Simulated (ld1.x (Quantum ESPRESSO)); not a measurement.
**Building the TM potential for vanadium (V) (BP86, scalar-relativistic).**

ld1.x (Quantum ESPRESSO) 7.5 was run on this input:

```
&input
   title='V', zed=23., rel=1, dft='BP', iswitch=3,
   config='[Ar] 3d3 4s1 4p1',
   nld=3, rlderiv=2.50, eminld=-5.0, emaxld=5.0, deld=0.02
 /
 &inputp
   pseudotype=2, tm=.true., lloc=-1, rcloc=1.80,
   nlcc=.true., rcore=0.75,
   file_pseudopw='V.UPF', file_wfcaegen='ae.wfc', file_wfcncgen='nc.wfc', file_beta='beta', file_chi='chi'
 /
3
4S  1  0   1.00   0.00  2.25  2.25  0.0
3P  2  1   6.00   0.00  1.55  1.55  0.0
3D  3  2   3.00   0.00  2.30  2.30  0.0
 &test
   configts(1)='3p6 3d3 4s1 4p1'
 /
```

Command:

```bash
ld1.x < V.in > V.out
```

The program printed (shortened: banner, matrices, multipoles, cross overlaps and the repeated all-electron block are left out):

```
Program LD1 v.7.5
     --------------------------- All-electron run ----------------------------

     V
     scalar relativistic calculation

     atomic number is 23.00
     dft =BP   lsd =0 sic =0 latt =0  beta=0.20 tr2=1.0E-14
     Exchange-correlation= BP
                           (   1   1   1   1   0   0   0)
     mesh =1181 r(mesh) = 100.93793 a.u. xmin = -7.00 dx = 0.01250
     1 Ry =  13.60569312 eV, c = 137.03599908

     n l     nl                  e(Ry)          e(Ha)          e(eV)
     1 0     1S 1( 2.00)      -394.5617      -197.2809     -5368.2855
     2 0     2S 1( 2.00)       -44.4200       -22.2100      -604.3649
     2 1     2P 1( 6.00)       -37.1055       -18.5528      -504.8464
     3 0     3S 1( 2.00)        -5.2723        -2.6362       -71.7334
     3 1     3P 1( 6.00)        -3.3477        -1.6739       -45.5484
     3 2     3D 1( 3.00)        -0.4871        -0.2435        -6.6270
     4 0     4S 1( 1.00)        -0.4178        -0.2089        -5.6838
     4 1     4P 1( 1.00)        -0.1632        -0.0816        -2.2209

     final scf error:  7.6E-15 reached in  29 iterations

     Etot =   -1898.494224 Ry,    -949.247112 Ha,  -25830.329811 eV

     Ekin =    1916.067082 Ry,     958.033541 Ha,   26069.420725 eV
     Encl =   -4515.609347 Ry,   -2257.804674 Ha,  -61437.995039 eV
     Eh   =     791.927888 Ry,     395.963944 Ha,   10774.727813 eV
     Exc  =     -90.879847 Ry,     -45.439924 Ha,   -1236.483310 eV

     normalization and overlap integrals

     s(1S/1S) =  1.000000  <r> =   0.0664  <r2> =    0.0059  r(max) =   0.0435
     s(2S/2S) =  1.000000  <r> =   0.3082  <r2> =    0.1123  r(max) =   0.2565
     s(2P/2P) =  1.000000  <r> =   0.2741  <r2> =    0.0926  r(max) =   0.2074
     s(3S/3S) =  1.000000  <r> =   0.9484  <r2> =    1.0382  r(max) =   0.8204
     s(3P/3P) =  1.000000  <r> =   1.0165  <r2> =    1.2184  r(max) =   0.8411
     s(3D/3D) =  1.000000  <r> =   1.4195  <r2> =    2.7046  r(max) =   0.8954
     s(4S/4S) =  1.000000  <r> =   3.2651  <r2> =   12.3009  r(max) =   2.6899
     s(4P/4P) =  1.000000  <r> =   4.4323  <r2> =   23.0273  r(max) =   3.5413

     ------------------------ End of All-electron run ------------------------

     --------------------- Generating NC pseudopotential ---------------------

      Generating local potential from pseudized AE potential:
      Matching radius rcloc =   1.8000

      Local pseudo, rcloc= 1.803 Estimated cut-off energy=     7.55 Ry

      Computing core charge for nlcc:

       r > 0.75 : true rho core
       r < 0.75 : rho core = a sin(br)/r    a=   4.77  b=   2.86

      Integrated core pseudo-charge :   3.61

      Wfc   4S  rcut= 2.258  Using Troullier-Martins method

      Wfc   3P  rcut= 1.552  Using Troullier-Martins method

      Wfc   3D  rcut= 2.315  Using Troullier-Martins method

     ------------------- End of pseudopotential generation -------------------

     Computing logarithmic derivative in   2.51124
     Computing logarithmic derivative in   2.51124
     Computing the partial wave expansion
     R is outside the sphere for l=    0 j= 0.00
     R is outside the sphere for l=    1 j= 0.00
     R is outside the sphere for l=    2 j= 0.00

     ---------------------- Testing the pseudopotential ----------------------

     V
     scalar relativistic calculation

     atomic number is 23.00   valence charge is 11.00
     dft =BP   lsd =0 sic =0 latt =0  beta=0.20 tr2=1.0E-14
     mesh =1181 r(mesh) = 100.93793 xmin = -7.00 dx = 0.01250

     n l     nl             e AE (Ry)        e PS (Ry)    De AE-PS (Ry)
     2 1     3P   1( 6.00)       -3.34775       -3.34775        0.00000
     3 2     3D   1( 3.00)       -0.48708       -0.48708        0.00000
     1 0     4S   1( 1.00)       -0.41775       -0.41775        0.00000
     3 1     4P   1( 1.00)       -0.16323       -0.16067       -0.00257

     eps = 5.4E-15  iter = 13

     Etot =   -1898.494224 Ry,    -949.247112 Ha,  -25830.329811 eV
     Etotps =   -98.083862 Ry,     -49.041931 Ha,   -1334.498920 eV

     Ekin =      52.469478 Ry,      26.234739 Ha,     713.883615 eV
     Encl =    -184.621605 Ry,     -92.310802 Ha,   -2511.904901 eV
     Ehrt =      75.239531 Ry,      37.619766 Ha,    1023.685975 eV
     Ecxc =     -18.138693 Ry,      -9.069346 Ha,    -246.789489 eV
     (Ecc =      -3.331646 Ry,      -1.665823 Ha,     -45.329351 eV)
     Epseu=     -23.032573 Ry,     -11.516286 Ha,    -313.374120 eV

     ---------------------- End of pseudopotential test ----------------------
```

Note: ghost state, extra bound levels that the all-electron valence spectrum of the same l lacks: s at -15.9 eV. A true bound ghost makes a file unfit for plane-wave use. ld1.x takes every shell without a wave as core, so the model core holds the 4p electrons as well and exchange and correlation see them twice. This cancels in the reference configuration, but the file is broken for other ones, and its errors say nothing about a proper core correction.

Generation and configuration tests took about 1.8 s on one core of a shared server CPU.

Transferability test of the new file with ld1.x, input:

```
&input
   title='V', zed=23., rel=1, dft='BP', iswitch=2,
   config='[Ar] 3d3 4s1 4p1'
 /
 &test
   file_pseudo='V.UPF', nconf=8,
   configts(1)='3p6 3d3 4s1 4p1',
   configts(2)='3p6 3d3 4s2 4p0',
   configts(3)='3p6 3d3 4s1 4p0',
   configts(4)='3p6 3d3 4s0 4p0',
   configts(5)='3p6 3d1 4s0 4p0',
   configts(6)='3p5 3d3 4s2 4p0',
   configts(7)='3p6 3d3 4s0 4p2',
   configts(8)='3p6 3d3.5 4s1.5 4p0'
 /
```

```bash
ld1.x < V.test.in > V.test.out
```

Pseudopotential blocks of its output, shortened (energy terms left out; the distinct warnings before each block abridged to one line each):

```
     ---------------------- Testing the pseudopotential ----------------------

     n l     nl             e AE (Ry)        e PS (Ry)    De AE-PS (Ry)
     2 1     3P   1( 6.00)       -3.34775       -3.34775        0.00000
     3 2     3D   1( 3.00)       -0.48708       -0.48708        0.00000
     1 0     4S   1( 1.00)       -0.41775       -0.41775        0.00000
     3 1     4P   1( 1.00)       -0.16323       -0.16067       -0.00257

     eps = 5.6E-15  iter = 13

     Etot =   -1898.494224 Ry,    -949.247112 Ha,  -25830.329811 eV
     Etotps =   -98.083862 Ry,     -49.041931 Ha,   -1334.498920 eV

     ---------------------- End of pseudopotential test ----------------------

          ---------------------- Testing the pseudopotential ----------------------

     n l     nl             e AE (Ry)        e PS (Ry)    De AE-PS (Ry)
     2 1     3P   1( 6.00)       -3.24344       -3.24919        0.00575  !
     3 2     3D   1( 3.00)       -0.38932       -0.39105        0.00173
     1 0     4S   1( 2.00)       -0.35650       -0.35725        0.00075
     3 1     4P   1( 0.00)       -0.11300       -0.11664        0.00364

     eps = 9.7E-15  iter = 10

     Etot =   -1898.742959 Ry,    -949.371480 Ha,  -25833.714024 eV
     Etotps =   -98.332830 Ry,     -49.166415 Ha,   -1337.886305 eV
     dEtot_ae =      -0.248735 Ry
     dEtot_ps =      -0.248968 Ry,   Delta E=       0.000233 Ry

     ---------------------- End of pseudopotential test ----------------------

          ---------------------- Testing the pseudopotential ----------------------

     n l     nl             e AE (Ry)        e PS (Ry)    De AE-PS (Ry)
     2 1     3P   1( 6.00)       -3.80510       -3.81382        0.00872  !
     3 2     3D   1( 3.00)       -0.94029       -0.94792        0.00763  !
     1 0     4S   1( 1.00)       -0.81624       -0.82926        0.01302  !
     3 1     4P   1( 0.00)       -0.51289       -0.53058        0.01769  !

     eps = 6.7E-15  iter = 10

     Etot =   -1898.161257 Ry,    -949.080628 Ha,  -25825.799555 eV
     Etotps =   -97.744744 Ry,     -48.872372 Ha,   -1329.884997 eV
     dEtot_ae =       0.332968 Ry
     dEtot_ps =       0.339117 Ry,   Delta E=      -0.006149 Ry

     ---------------------- End of pseudopotential test ----------------------

          Warning: n=1, l=0 expected 0 nodes, found 1
     ---------------------- Testing the pseudopotential ----------------------

     n l     nl             e AE (Ry)        e PS (Ry)    De AE-PS (Ry)
     2 1     3P   1( 6.00)       -4.45550       -4.46233        0.00684  !
     3 2     3D   1( 3.00)       -1.57074       -1.58376        0.01302  !
     1 0     4S   1( 0.00)       -1.29282       -1.34473        0.05191  !
     3 1     4P   1( 0.00)       -0.93164       -0.99714        0.06550  !

     eps = 9.5E-16  iter =  9

     Etot =   -1897.102904 Ry,    -948.551452 Ha,  -25811.399936 eV
     Etotps =   -96.659556 Ry,     -48.329778 Ha,   -1315.120254 eV
     dEtot_ae =       1.391320 Ry
     dEtot_ps =       1.424306 Ry,   Delta E=      -0.032986 Ry

     ---------------------- End of pseudopotential test ----------------------

          Warning: n=3, l=2 expected 0 nodes, found 1
     ---------------------- Testing the pseudopotential ----------------------

     n l     nl             e AE (Ry)        e PS (Ry)    De AE-PS (Ry)
     2 1     3P   1( 6.00)       -7.08954       -7.04038       -0.04916  !
     3 2     3D   1( 1.00)       -4.05878       -3.95580       -0.10298  !
     1 0     4S   1( 0.00)       -2.82265       -2.82265        0.00000
     3 1     4P   1( 0.00)       -2.31649       -2.37652        0.06003  !

     eps = 1.3E-16  iter =  7

     Etot =   -1891.601970 Ry,    -945.800985 Ha,  -25736.555912 eV
     Etotps =   -91.215577 Ry,     -45.607788 Ha,   -1241.051144 eV
     dEtot_ae =       6.892254 Ry
     dEtot_ps =       6.868285 Ry,   Delta E=       0.023970 Ry

     ---------------------- End of pseudopotential test ----------------------

          BEWARE! Errors in PS-KS equations
     Warning: n=2, l=1 expected 0 nodes, found 1
     Warning: n=3, l=1 expected 1 nodes, found 2
     ---------------------- Testing the pseudopotential ----------------------

     n l     nl             e AE (Ry)        e PS (Ry)    De AE-PS (Ry)
     2 1     3P   1( 5.00)       -4.30229       -0.89338       -3.40891  !
     3 2     3D   1( 3.00)       -1.35788       -0.23050       -1.12738  !
     1 0     4S   1( 2.00)       -0.94380       -0.94380        0.00000
     3 1     4P   1( 0.00)       -0.60055       -0.60055        0.00000

     eps = 1.1E-15  iter = 44

     Etot =   -1894.991576 Ry,    -947.495788 Ha,  -25782.673858 eV
     Etotps =   -10.377653 Ry,      -5.188827 Ha,    -141.195164 eV
     dEtot_ae =       3.502648 Ry
     dEtot_ps =      87.706208 Ry,   Delta E=     -84.203560 Ry

     ---------------------- End of pseudopotential test ----------------------

          ---------------------- Testing the pseudopotential ----------------------

     n l     nl             e AE (Ry)        e PS (Ry)    De AE-PS (Ry)
     2 1     3P   1( 6.00)       -3.44160       -3.43486       -0.00674  !
     3 2     3D   1( 3.00)       -0.57405       -0.57219       -0.00187
     1 0     4S   1( 0.00)       -0.46815       -0.46858        0.00044
     3 1     4P   1( 2.00)       -0.20220       -0.19709       -0.00510  !

     eps = 5.3E-15  iter = 14

     Etot =   -1898.233897 Ry,    -949.116949 Ha,  -25826.787880 eV
     Etotps =   -97.819389 Ry,     -48.909695 Ha,   -1330.900590 eV
     dEtot_ae =       0.260327 Ry
     dEtot_ps =       0.264472 Ry,   Delta E=      -0.004145 Ry

     ---------------------- End of pseudopotential test ----------------------

          ---------------------- Testing the pseudopotential ----------------------

     n l     nl             e AE (Ry)        e PS (Ry)    De AE-PS (Ry)
     2 1     3P   1( 6.00)       -3.09966       -3.09553       -0.00413
     3 2     3D   1( 3.50)       -0.27544       -0.27555        0.00011
     1 0     4S   1( 1.50)       -0.32358       -0.32562        0.00205
     3 1     4P   1( 0.00)       -0.09681       -0.10207        0.00526  !

     eps = 1.5E-15  iter =  9

     Etot =   -1898.738279 Ry,    -949.369139 Ha,  -25833.650339 eV
     Etotps =   -98.327789 Ry,     -49.163895 Ha,   -1337.817729 eV
     dEtot_ae =      -0.244054 Ry
     dEtot_ps =      -0.243928 Ry,   Delta E=      -0.000126 Ry

     ---------------------- End of pseudopotential test ----------------------
```
